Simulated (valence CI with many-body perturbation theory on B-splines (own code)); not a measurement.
Forbidden lines of Bh CII

Computed by valence CI with perturbative core correlation (CI+MBPT): four valence electrons over a frozen Dirac-Fock core [He], a basis of 11 s, 11 p, 9 d, 7 f, 5 g, 2 h, 1 i functions for each j, with the one-electron correlation potential Σ1 (screened to all orders), the two-electron term Σ2, the three-electron term Σ3, Breit, model QED; selected single and double excitations, second order for the rest (own B-spline code, finite nucleus).

The last digits are not significant, and no measured levels were compared; by estimate large intervals hold to a few tenths of a per cent, small ones and those within an open d or f shell to about a per cent. Among the levels kept, up to 280 cm⁻¹ of a level comes from second order outside the variational space, and about a tenth of that is noise between levels of different J, which matters for small intervals.

Lines 1 to 36 of 36 in falling wavelength, among levels below 2627.1 Ry, chosen from the decays that carry over 1 % of a level's rate. Wavelengths and rates use the calculated energies. Electric multipoles are in the length gauge, E1 and E2 with the static RPA response of the core. S is in atomic units (e²a₀⁴ for E2 and M2, e²a₀⁶ for E3), for M1 in squared Bohr magnetons. Weak lines are less certain than strong ones. Lines between different terms over intervals too small for the method are left out, as are lines whose strength nearly cancels. The highest levels of a list are the least certain.

Levels are named by their leading jj configuration (3d3/2^4 stands for four electrons in 3d with j = 3/2), which in mixed levels can hold well under half, so a name can repeat and another be missing. Letters in brackets count levels of one name in rising energy.

```tsv
λ vac (nm)	Upper	Lower	Type	A (s⁻¹)	S (a.u.)
0.1429	(2s 2p1/2 2p3/2^2) J=2 [a]	(2s 2p1/2^2 2p3/2) J=2	M1	3.99e+12	2.16e+00
0.1425	(2s^2 2p1/2 2p3/2) J=1	(2s^2 2p1/2^2) J=0	M1	3.47e+12	1.11e+00
0.1423	(2s^2 2p1/2 2p3/2) J=2	(2s^2 2p1/2^2) J=0	E2	1.00e+11	2.61e-06
0.1410	(2s^2 2p3/2 3p1/2) J=1	(2s^2 2p1/2 3p1/2) J=0	M1	1.77e+12	5.54e-01
0.1408	(2s^2 2p3/2^2) J=2	(2s^2 2p1/2 2p3/2) J=2	M1	2.67e+12	1.38e+00
0.1408	(2s^2 2p3/2^2) J=2	(2s^2 2p1/2 2p3/2) J=2	E2	1.84e+11	4.54e-06
0.1406	(2s^2 2p3/2^2) J=2	(2s^2 2p1/2 2p3/2) J=1	M1	2.65e+12	1.36e+00
0.1394	(2s^2 2p3/2 3p1/2) J=2	(2s^2 2p1/2 3p1/2) J=1	M1	2.69e+12	1.35e+00
0.1393	(2s^2 2p3/2 3p1/2) J=1	(2s^2 2p1/2 3p1/2) J=1	M1	8.96e+11	2.69e-01
0.1391	(2s^2 2p3/2^2) J=0	(2s^2 2p1/2 2p3/2) J=2	E2	2.77e+11	1.29e-06
0.1389	(2s^2 2p3/2^2) J=0	(2s^2 2p1/2 2p3/2) J=1	M1	5.46e+12	5.42e-01
0.1340	(2s 2p1/2^2 2p3/2) J=2	(2s^2 2p1/2^2) J=0	M2	2.47e+10	4.76e-07
0.06911	(2s 2p1/2^2 3p1/2) J=0	(2s 2p1/2^2 2p3/2) J=1	M1	3.16e+12	3.87e-02
0.06864	(2s^2 2p3/2 3p1/2) J=2	(2s^2 2p3/2^2) J=0	E2	4.55e+12	3.09e-06
0.06863	(2s^2 2p3/2 3p1/2) J=1	(2s^2 2p3/2^2) J=0	M1	1.04e+12	3.74e-02
0.06856	(2s^2 2p1/2 3p1/2) J=1	(2s^2 2p1/2 2p3/2) J=2	E2	1.17e+13	4.76e-06
0.06856	(2s^2 2p1/2 3p1/2) J=1	(2s^2 2p1/2 2p3/2) J=2	M1	2.69e+12	9.63e-02
0.06853	(2s 2p1/2^2 3p1/2) J=0	(2s 2p1/2^2 2p3/2) J=2	E2	2.34e+13	3.16e-06
0.06852	(2s^2 2p1/2 3p1/2) J=1	(2s^2 2p1/2 2p3/2) J=1	E2	1.17e+13	4.75e-06
0.06852	(2s^2 2p1/2 3p1/2) J=1	(2s^2 2p1/2 2p3/2) J=1	M1	5.41e+11	1.93e-02
0.06821	(2s^2 2p3/2 3p1/2) J=2	(2s^2 2p3/2^2) J=2	E2	1.64e+13	1.08e-05
0.06821	(2s^2 2p3/2 3p1/2) J=2	(2s^2 2p3/2^2) J=2	M1	1.60e+12	9.43e-02
0.06821	(2s^2 2p3/2 3p1/2) J=1	(2s^2 2p3/2^2) J=2	E2	1.17e+13	4.62e-06
0.06821	(2s^2 2p3/2 3p1/2) J=1	(2s^2 2p3/2^2) J=2	M1	2.65e+12	9.34e-02
0.06816	(2s^2 2p1/2 3p1/2) J=0	(2s^2 2p1/2 2p3/2) J=2	E2	2.34e+13	3.08e-06
0.06812	(2s^2 2p1/2 3p1/2) J=0	(2s^2 2p1/2 2p3/2) J=1	M1	3.12e+12	3.65e-02
0.06039	(2s 2p1/2^2 3p3/2) J=2	(2s 2p1/2^2 2p3/2) J=1	E2	3.98e+12	1.43e-06
0.05994	(2s 2p1/2^2 3p3/2) J=2	(2s 2p1/2^2 2p3/2) J=2	E2	9.66e+12	3.34e-06
0.05990	(2s^2 2p1/2 3p3/2) J=2	(2s^2 2p1/2 2p3/2) J=2	E2	9.74e+12	3.35e-06
0.05989	(2s^2 2p1/2 3p3/2) J=1	(2s^2 2p1/2 2p3/2) J=2	E2	6.98e+12	1.44e-06
0.05986	(2s^2 2p1/2 3p3/2) J=2	(2s^2 2p1/2 2p3/2) J=1	E2	4.21e+12	1.45e-06
0.05985	(2s^2 2p1/2 3p3/2) J=1	(2s^2 2p1/2 2p3/2) J=1	E2	7.03e+12	1.45e-06
0.04215	(2s^2 2p1/2 3p3/2) J=2	(2s^2 2p1/2^2) J=0	E2	1.42e+13	8.43e-07
0.04215	(2s^2 2p1/2 3p3/2) J=1	(2s^2 2p1/2^2) J=0	M1	2.68e+12	2.23e-02
0.04127	(2s 2p1/2^2 3d3/2) J=2	(2s^2 2p1/2^2) J=0	E2	1.10e+14	5.86e-06
0.04050	(2s 2p1/2^2 3d5/2) J=2	(2s^2 2p1/2^2) J=0	E2	1.82e+14	8.85e-06
```

The calculation behind this needed 2.7 min (wall time) on one thread of Arm Neoverse V2. The host was shared with other jobs, which can slow a run.
